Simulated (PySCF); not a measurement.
PySCF job for C4H9O, SMILES [O]C(C)(C)C, multiplicity 2, PBE/def2-TZVP. The structure is a stationary point at PBE0-D3(BJ)/def2-SVP. The isomer is the one that the SMILES or the coordinates give; other isomers of the formula were not compared.

```python
import numpy as np
from pyscf import gto, scf, dft, lo
from pyscf.data import radii
from pyscf.prop.polarizability import uks as pol

mol = gto.M(
    atom='''
    C    -0.57971893   -1.37490078    0.00000037
    C     0.08189410    0.02369740   -0.00000001
    C    -0.31037746    0.78875619   -1.26786579
    C    -0.31037747    0.78875687    1.26786535
    O     1.42029945   -0.26738706    0.00000008
    H    -1.67208571   -1.24485976    0.00000033
    H    -0.28428284   -1.94038599    0.89452820
    H    -0.28428283   -1.94038646   -0.89452717
    H    -1.39495061    0.97227193   -1.30515714
    H     0.20309770    1.76159205   -1.29506044
    H    -0.01327988    0.21957004   -2.16038092
    H    -0.01327992    0.21957121    2.16038080
    H    -1.39495062    0.97227263    1.30515661
    H     0.20309768    1.76159274    1.29505949
    ''',
    basis='def2-TZVP',
    charge=0,
    spin=1,
    max_memory=1600,
    verbose=4,
)
mf = dft.UKS(mol, xc='pbe').density_fit(auxbasis='def2-universal-jkfit')
mf.grids.level = 3
mf.conv_tol = 1e-10
mf.max_cycle = 100
mf.kernel()
fine, coarse = mf.grids, dft.Grids(mol).set(level=1).build(with_non0tab=True)
for _ in range(3):  # follow internal instabilities
    mf.grids = coarse
    mo, _, stable, _ = mf.stability(return_status=True, nroots=4)
    mf.grids = fine
    if stable:
        break
    mf.kernel(mf.make_rdm1(mo, mf.mo_occ))
mf.analyze()

# [left out here: the lines that compute and print the populations, bond orders and multipoles]
```

Program output:

```
PySCF version 2.14.0

[INPUT] verbose = 4
[INPUT] num. atoms = 14
[INPUT] num. electrons = 41
[INPUT] charge = 0
[INPUT] spin (= nelec alpha-beta = 2S) = 1
[INPUT] symmetry False subgroup None
[INPUT] Mole.unit = angstrom
[INPUT] Symbol           X                Y                Z      unit          X                Y                Z       unit  Magmom
[INPUT]  1 C     -0.579718930000  -1.374900780000   0.000000370000 AA   -1.095510006926  -2.598185922651   0.000000699199 Bohr   0.0
[INPUT]  2 C      0.081894100000   0.023697400000  -0.000000010000 AA    0.154757420218   0.044781595864  -0.000000018897 Bohr   0.0
[INPUT]  3 C     -0.310377460000   0.788756190000  -1.267865790000 AA   -0.586528394638   1.490533178155  -2.395919105805 Bohr   0.0
[INPUT]  4 C     -0.310377470000   0.788756870000   1.267865350000 AA   -0.586528413535   1.490534463169   2.395918274326 Bohr   0.0
[INPUT]  5 O      1.420299450000  -0.267387060000   0.000000080000 AA    2.683976975370  -0.505288312653   0.000000151178 Bohr   0.0
[INPUT]  6 H     -1.672085710000  -1.244859760000   0.000000330000 AA   -3.159784048699  -2.352444009892   0.000000623610 Bohr   0.0
[INPUT]  7 H     -0.284282840000  -1.940385990000   0.894528200000 AA   -0.537216709514  -3.666798097043   1.690413308700 Bohr   0.0
[INPUT]  8 H     -0.284282830000  -1.940386460000  -0.894527170000 AA   -0.537216690616  -3.666798985214  -1.690411362282 Bohr   0.0
[INPUT]  9 H     -1.394950610000   0.972271930000  -1.305157140000 AA   -2.636074610195   1.837327666302  -2.466389544121 Bohr   0.0
[INPUT] 10 H      0.203097700000   1.761592050000  -1.295060440000 AA    0.383799029529   3.328926517711  -2.447309546359 Bohr   0.0
[INPUT] 11 H     -0.013279880000   0.219570040000  -2.160380920000 AA   -0.025095336167   0.414927240760  -4.082528263536 Bohr   0.0
[INPUT] 12 H     -0.013279920000   0.219571210000   2.160380800000 AA   -0.025095411756   0.414929451739   4.082528036769 Bohr   0.0
[INPUT] 13 H     -1.394950620000   0.972272630000   1.305156610000 AA   -2.636074629092   1.837328989111   2.466388542566 Bohr   0.0
[INPUT] 14 H      0.203097680000   1.761592740000   1.295059490000 AA    0.383798991735   3.328927821622   2.447307751119 Bohr   0.0

nuclear repulsion = 189.474957396502
number of shells = 91
number of NR pGTOs = 302
number of NR cGTOs = 209
basis = def2-TZVP
ecp = {}


[settings echo left out]
init E= -232.851976399816
  alpha nocc = 21  HOMO = -0.319992750761338  LUMO = -0.0166372554358212
  beta  nocc = 20  HOMO = -0.329255613055649  LUMO = -0.319992750761337

WARN: HOMO -0.319992750761338 >= LUMO -0.319992750761337

cycle= 1 E= -232.650630892241  delta_E= 0.201  |g|= 0.53  |ddm|= 1.81
  alpha nocc = 21  HOMO = -0.0310439096544926  LUMO = 0.0233111792970391
  beta  nocc = 20  HOMO = -0.0208077072622212  LUMO = -0.0164370652243729
  HOMO = -0.0208077072622  LUMO = -0.0164370652244  gap/eV = 0.11893
cycle= 2 E= -232.273343951915  delta_E= 0.377  |g|= 1.08  |ddm|= 5.86
  alpha nocc = 21  HOMO = -0.225674517567107  LUMO = 0.0146305961547881
  beta  nocc = 20  HOMO = -0.213654923993832  LUMO = -0.197296749726103
  HOMO = -0.213654923994  LUMO = -0.197296749726  gap/eV = 0.44513
cycle= 3 E= -232.768854907018  delta_E= -0.496  |g|= 0.185  |ddm|= 5.56
  alpha nocc = 21  HOMO = -0.215559986423006  LUMO = 0.00520750509635803
  beta  nocc = 20  HOMO = -0.201667167355758  LUMO = -0.182615075301822
  HOMO = -0.201667167356  LUMO = -0.182615075302  gap/eV = 0.51843
cycle= 4 E= -232.780624692883  delta_E= -0.0118  |g|= 0.104  |ddm|= 0.207
  alpha nocc = 21  HOMO = -0.219976162623663  LUMO = 0.00845729802395212
  beta  nocc = 20  HOMO = -0.204931390388449  LUMO = -0.180983371144432
  HOMO = -0.204931390388  LUMO = -0.180983371144  gap/eV = 0.65166
cycle= 5 E= -232.785284684422  delta_E= -0.00466  |g|= 0.0175  |ddm|= 0.0884
  alpha nocc = 21  HOMO = -0.224138841123192  LUMO = 0.00822131867606402
  beta  nocc = 20  HOMO = -0.208843746445016  LUMO = -0.18419247961987
  HOMO = -0.208843746445  LUMO = -0.18419247962  gap/eV = 0.67080
cycle= 6 E= -232.785395012153  delta_E= -0.00011  |g|= 0.00966  |ddm|= 0.0282
  alpha nocc = 21  HOMO = -0.223676872056807  LUMO = 0.00836965328091566
  beta  nocc = 20  HOMO = -0.208214534801808  LUMO = -0.182944253714091
  HOMO = -0.208214534802  LUMO = -0.182944253714  gap/eV = 0.68764
cycle= 7 E= -232.785436478599  delta_E= -4.15e-05  |g|= 0.00138  |ddm|= 0.00709
  alpha nocc = 21  HOMO = -0.223872283973332  LUMO = 0.00836206185816835
  beta  nocc = 20  HOMO = -0.208351767797229  LUMO = -0.182947934556228
  HOMO = -0.208351767797  LUMO = -0.182947934556  gap/eV = 0.69127
cycle= 8 E= -232.785437335211  delta_E= -8.57e-07  |g|= 0.000229  |ddm|= 0.00181
  alpha nocc = 21  HOMO = -0.223869961965416  LUMO = 0.00836592700549588
  beta  nocc = 20  HOMO = -0.208335877734918  LUMO = -0.182944228103981
  HOMO = -0.208335877735  LUMO = -0.182944228104  gap/eV = 0.69094
cycle= 9 E= -232.785437350791  delta_E= -1.56e-08  |g|= 0.000165  |ddm|= 0.000313
[...]
pop of  2 C 4f+2      0.00002 | 0.00001
pop of  2 C 4f+3      0.00038 | 0.00036
pop of  3 C 1s        0.99992 | 0.99992
pop of  3 C 2s        0.52540 | 0.52291
pop of  3 C 3s        0.00109 | 0.00110
pop of  3 C 4s        0.00055 | 0.00056
pop of  3 C 5s        0.00003 | 0.00003
pop of  3 C 2px       0.56111 | 0.55829
pop of  3 C 2py       0.55773 | 0.55335
pop of  3 C 2pz       0.53655 | 0.52642
pop of  3 C 3px       0.00173 | 0.00177
pop of  3 C 3py       0.00103 | 0.00102
pop of  3 C 3pz       0.00123 | 0.00123
pop of  3 C 4px       0.00014 | 0.00016
pop of  3 C 4py       0.00018 | 0.00014
pop of  3 C 4pz       0.00023 | 0.00023
pop of  3 C 3dxy      0.00039 | 0.00041
pop of  3 C 3dyz      0.00045 | 0.00045
pop of  3 C 3dz^2     0.00048 | 0.00041
pop of  3 C 3dxz      0.00020 | 0.00019
pop of  3 C 3dx2-y2    0.00054 | 0.00055
pop of  3 C 4dxy      0.00013 | 0.00014
pop of  3 C 4dyz      0.00009 | 0.00009
pop of  3 C 4dz^2     0.00016 | 0.00017
pop of  3 C 4dxz      0.00010 | 0.00008
pop of  3 C 4dx2-y2    0.00010 | 0.00010
pop of  3 C 4f-3      0.00004 | 0.00004
pop of  3 C 4f-2      0.00002 | 0.00002
pop of  3 C 4f-1      0.00045 | 0.00045
pop of  3 C 4f+0      0.00003 | 0.00001
pop of  3 C 4f+1      0.00014 | 0.00015
pop of  3 C 4f+2      0.00002 | 0.00001
pop of  3 C 4f+3      0.00038 | 0.00036
pop of  4 O 1s        0.99996 | 0.99997
pop of  4 O 2s        0.90372 | 0.89469
pop of  4 O 3s        0.00291 | 0.00335
pop of  4 O 4s        0.00010 | 0.00012
pop of  4 O 5s        0.00003 | 0.00003
pop of  4 O 2px       0.73523 | 0.67194
pop of  4 O 2py       0.95996 | 0.19543
pop of  4 O 2pz       0.96334 | 0.95849
pop of  4 O 3px       0.00056 | 0.00054
pop of  4 O 3py       0.00184 | 0.00072
pop of  4 O 3pz       0.00285 | 0.00359
pop of  4 O 4px       0.00009 | 0.00007
pop of  4 O 4py       0.00003 | 0.00001
pop of  4 O 4pz       0.00003 | 0.00004
pop of  4 O 3dxy      0.00107 | 0.00066
pop of  4 O 3dyz      0.00005 | 0.00005
pop of  4 O 3dz^2     0.00081 | 0.00065
pop of  4 O 3dxz      0.00080 | 0.00077
pop of  4 O 3dx2-y2    0.00175 | 0.00155
pop of  4 O 4dxy      0.00006 | 0.00002
pop of  4 O 4dyz      0.00000 | 0.00000
pop of  4 O 4dz^2     0.00005 | 0.00005
pop of  4 O 4dxz      0.00005 | 0.00005
pop of  4 O 4dx2-y2    0.00012 | 0.00010
pop of  4 O 4f-3      0.00002 | 0.00007
pop of  4 O 4f-2      0.00000 | 0.00001
pop of  4 O 4f-1      0.00004 | 0.00000
pop of  4 O 4f+0      0.00006 | 0.00001
pop of  4 O 4f+1      0.00009 | 0.00006
pop of  4 O 4f+2      0.00000 | 0.00003
pop of  4 O 4f+3      0.00002 | 0.00007
pop of  5 H 1s        0.44182 | 0.42181
pop of  5 H 2s        0.00173 | 0.00169
pop of  5 H 3s        0.00125 | 0.00125
pop of  5 H 2px       0.00033 | 0.00031
pop of  5 H 2py       0.00006 | 0.00002
pop of  5 H 2pz       0.00003 | 0.00003
pop of  6 H 1s        0.43070 | 0.43427
pop of  6 H 2s        0.00215 | 0.00206
pop of  6 H 3s        0.00135 | 0.00133
pop of  6 H 2px       0.00005 | 0.00006
pop of  6 H 2py       0.00012 | 0.00011
pop of  6 H 2pz       0.00019 | 0.00020
pop of  7 H 1s        0.43070 | 0.43427
pop of  7 H 2s        0.00215 | 0.00206
pop of  7 H 3s        0.00135 | 0.00133
pop of  7 H 2px       0.00005 | 0.00006
pop of  7 H 2py       0.00012 | 0.00011
pop of  7 H 2pz       0.00019 | 0.00020
pop of  8 H 1s        0.44065 | 0.43970
pop of  8 H 2s        0.00160 | 0.00161
pop of  8 H 3s        0.00116 | 0.00116
pop of  8 H 2px       0.00031 | 0.00031
pop of  8 H 2py       0.00004 | 0.00005
pop of  8 H 2pz       0.00004 | 0.00004
pop of  9 H 1s        0.43706 | 0.43502
pop of  9 H 2s        0.00201 | 0.00187
pop of  9 H 3s        0.00123 | 0.00122
pop of  9 H 2px       0.00008 | 0.00008
pop of  9 H 2py       0.00023 | 0.00023
pop of  9 H 2pz       0.00003 | 0.00003
pop of  10 H 1s        0.43566 | 0.43571
pop of  10 H 2s        0.00210 | 0.00218
pop of  10 H 3s        0.00127 | 0.00126
pop of  10 H 2px       0.00005 | 0.00005
pop of  10 H 2py       0.00008 | 0.00008
pop of  10 H 2pz       0.00021 | 0.00020
pop of  11 H 1s        0.43566 | 0.43571
pop of  11 H 2s        0.00210 | 0.00218
pop of  11 H 3s        0.00127 | 0.00126
pop of  11 H 2px       0.00005 | 0.00005
pop of  11 H 2py       0.00008 | 0.00008
pop of  11 H 2pz       0.00021 | 0.00020
pop of  12 H 1s        0.44065 | 0.43970
pop of  12 H 2s        0.00160 | 0.00161
pop of  12 H 3s        0.00116 | 0.00116
pop of  12 H 2px       0.00031 | 0.00031
pop of  12 H 2py       0.00004 | 0.00005
pop of  12 H 2pz       0.00004 | 0.00004
pop of  13 H 1s        0.43706 | 0.43502
pop of  13 H 2s        0.00201 | 0.00187
pop of  13 H 3s        0.00123 | 0.00122
pop of  13 H 2px       0.00008 | 0.00008
pop of  13 H 2py       0.00023 | 0.00023
pop of  13 H 2pz       0.00003 | 0.00003
In total            21.00000 | 20.00000
 [note: PySCF takes these on meta-Lowdin orbitals]
 ** Mulliken atomic charges   ( Nelec_alpha | Nelec_beta ) **
charge of  0C =     -0.32682  (     3.21789      3.10893 )
charge of  1C =      0.26314  (     2.86330      2.87356 )
charge of  2C =     -0.36138  (     3.19061      3.17077 )
charge of  3C =     -0.36138  (     3.19061      3.17077 )
charge of  4O =     -0.30881  (     4.57565      3.73316 )
charge of  5H =      0.12968  (     0.44522      0.42511 )
charge of  6H =      0.12741  (     0.43456      0.43803 )
charge of  7H =      0.12741  (     0.43456      0.43803 )
charge of  8H =      0.11332  (     0.44380      0.44287 )
charge of  9H =      0.12091  (     0.44064      0.43845 )
charge of  10H =      0.12115  (     0.43936      0.43949 )
charge of  11H =      0.12115  (     0.43936      0.43949 )
charge of  12H =      0.11332  (     0.44380      0.44287 )
charge of  13H =      0.12091  (     0.44064      0.43845 )
Dipole moment(X, Y, Z, Debye): -2.16216,  0.09296, -0.00000
Mulliken charges [-0.3346  0.1505 -0.3279 -0.3279 -0.2273  0.1206  0.1321  0.1321  0.1033
  0.1198  0.1182  0.1182  0.1033  0.1198] spin [ 0.1145 -0.0237  0.0196  0.0196  0.8347  0.0298 -0.0024 -0.0024  0.0016
  0.0044 -0.0009 -0.0009  0.0016  0.0044]
lowdin charges [-0.243  -0.5315 -0.272  -0.272   0.1474  0.1385  0.1316  0.1316  0.1267
  0.1292  0.1288  0.1288  0.1267  0.1292] spin [9.380e-02 8.270e-02 1.680e-02 1.680e-02 7.662e-01 1.700e-02 5.000e-04
 5.000e-04 1.300e-03 1.500e-03 0.000e+00 0.000e+00 1.300e-03 1.500e-03]
meta_lowdin charges [-0.3268  0.2631 -0.3614 -0.3614 -0.3088  0.1297  0.1274  0.1274  0.1133
  0.1209  0.1211  0.1211  0.1133  0.1209] spin [ 1.090e-01 -1.030e-02  1.980e-02  1.980e-02  8.425e-01  2.010e-02
 -3.500e-03 -3.500e-03  9.000e-04  2.200e-03 -1.000e-04 -1.000e-04
  9.000e-04  2.200e-03]
bond order C1-C2: Mayer 0.887, Wiberg (Lowdin) 1.110
bond order C1-C3: Mayer 0.000, Wiberg (Lowdin) 0.146
bond order C2-C3: Mayer 0.954, Wiberg (Lowdin) 1.179
bond order C1-C4: Mayer 0.000, Wiberg (Lowdin) 0.146
bond order C2-C4: Mayer 0.954, Wiberg (Lowdin) 1.179
bond order C3-C4: Mayer -0.022, Wiberg (Lowdin) 0.143
bond order C1-O5: Mayer 0.074, Wiberg (Lowdin) 0.226
bond order C2-O5: Mayer 1.272, Wiberg (Lowdin) 1.796
bond order C3-O5: Mayer -0.018, Wiberg (Lowdin) 0.152
bond order C4-O5: Mayer -0.018, Wiberg (Lowdin) 0.152
bond order C1-H6: Mayer 0.944, Wiberg (Lowdin) 0.878
bond order C1-H7: Mayer 0.965, Wiberg (Lowdin) 0.897
bond order C1-H8: Mayer 0.965, Wiberg (Lowdin) 0.897
bond order C3-H9: Mayer 0.952, Wiberg (Lowdin) 0.894
bond order C3-H10: Mayer 0.965, Wiberg (Lowdin) 0.894
bond order C3-H11: Mayer 0.965, Wiberg (Lowdin) 0.894
bond order C4-H12: Mayer 0.965, Wiberg (Lowdin) 0.894
bond order C4-H13: Mayer 0.952, Wiberg (Lowdin) 0.894
bond order C4-H14: Mayer 0.965, Wiberg (Lowdin) 0.894
dipole / D [-2.1622  0.093  -0.    ] traceless quadrupole (Buckingham) / D A [[-3.9703  1.8531 -0.    ]
 [ 1.8531  2.9333 -0.    ]
 [-0.     -0.      1.037 ]]
ESP charges [-0.689   0.9794 -0.6919 -0.6919 -0.4239  0.1778  0.188   0.188   0.1519
  0.1751  0.1548  0.1548  0.1519  0.1751]
Isotropic polarizability 58.2743930064
Polarizability anisotropy 6.1600985113
 [note: both in bohr^3; PySCF takes this anisotropy from the diagonal elements only (55.56, 56.96, 62.30), leaving out xy = 0.64, so it is slightly below the rotation-invariant value]
```

The calculation finished and met its thresholds.
